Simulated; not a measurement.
Consider the redistribution: `C[SiH2][NH][AlH2]` + `[OH][AlH][AlH2]` → `C[SiH2][AlH][OH]` + `[AlH2][NH][AlH2]`.

Calculated with an electronic-structure code (gas phase, PBE0-D4/def2-TZVP geometries, no zero-point term in ΔE). CCSD(T)/CBS is the MP2 limit (def2-TZVPP, def2-QZVPP) plus CCSD(T) − MP2 in def2-TZVPP, frozen cores. DFT in def2-TZVPP. B3LYP here is the variant with VWN-RPA as its local correlation; programs differ in this. One conformer a species, not always the lowest.

(1) Is it downhill or uphill in electronic energy at CCSD(T)/CBS, and by how much? (Best estimate.)

(2) What do these levels give: PBE-D4, B3LYP-D4, B2PLYP, PBE, B3LYP, MP2/def2-QZVPP? (Best estimate.)

Largest T1 diagnostic among the species: 0.013.

## Answers

(1) Computed: Downhill: ΔE = -9.8 kcal/mol.

(2) The program gave: PBE-D4 -10.7, B3LYP-D4 -10.4, B2PLYP -10.5, PBE -10.8, B3LYP -10.5, MP2/def2-QZVPP -10.6 kcal/mol.

From PBE to PBE0 (25 % exact exchange), in def2-TZVPP and without D4, ΔE moves by +0.9 kcal/mol. In def2-TZVPP, CCSD(T) changes the Hartree–Fock value by −2.7 kcal/mol (the triples alone add −0.5 kcal/mol) and MP2 changes it by −3.5 kcal/mol.

Wall times of runs on species here (7 to 12 atoms): PBE-D4/def2-TZVPP single point (4 runs), 1.9 to 2.8 s each on 2 to 4 threads; PBE0-D4/def2-TZVP vibrational analysis (3 runs), 55 s to 2.4 min each on 2 threads. They ran on various Arm Neoverse and Intel Xeon processors. The hosts were shared, and the program was a development build.
